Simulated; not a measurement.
Program: an electronic-structure code.

The input (input.yaml):

```yaml
crystal:
  periodic: [false, false, false]
  atoms:
    - { symbol: B, position_ang: [-0.831077, 0.428738, -1.354417] }
    - { symbol: C, position_ang: [-0.14134, 0.280113, -0.148518] }
    - { symbol: C, position_ang: [0.110791, -1.150547, 0.288883] }
    - { symbol: "N", position_ang: [0.305445, 1.24602, 0.798886] }
    - { symbol: H, position_ang: [-1.499074, 0.470058, -2.319428] }
    - { symbol: H, position_ang: [-0.34737, -1.332109, 1.270063] }
    - { symbol: H, position_ang: [1.190434, -1.348202, 0.379193] }
    - { symbol: H, position_ang: [-0.290775, -1.885554, -0.418268] }
    - { symbol: H, position_ang: [1.283064, 1.092786, 1.047177] }
    - { symbol: H, position_ang: [0.219893, 2.198717, 0.45642] }
basis:
  gaussian: { orbitals: "6-31G*" }
hamiltonian:
  xc: b3lyp
  dispersion: d4
md:
  timestep: 0.5
  n_steps: 25
  ensemble: nve
  temperature: 300.0
  initial_velocities: maxwell_boltzmann
  seed: 296231
  masses: [{ species: H, mass: 2.014 }]
  friction: 0.01
scf:
  lower_state_search: "off"
```

Launched with:

```bash
$ dft run input.yaml --threads 1 --pin off --max-ram 2048MiB --backend cpu --events-out ev --progress --plain --runs-dir out
```

Problem. What happens when this is run?

Solution. The input was rejected before any iteration.

```
Error: invalid value for `md.friction`: only applies to ensemble: nvt_langevin or npt_langevin — drop it or switch ensemble
```

The B3LYP-D4/6-31G* dynamics run behind this (10 atoms in its input) lasted 0.03 s of wall time on one thread of Arm Neoverse N1. The host was shared, so the time is rough. The program was a development build.
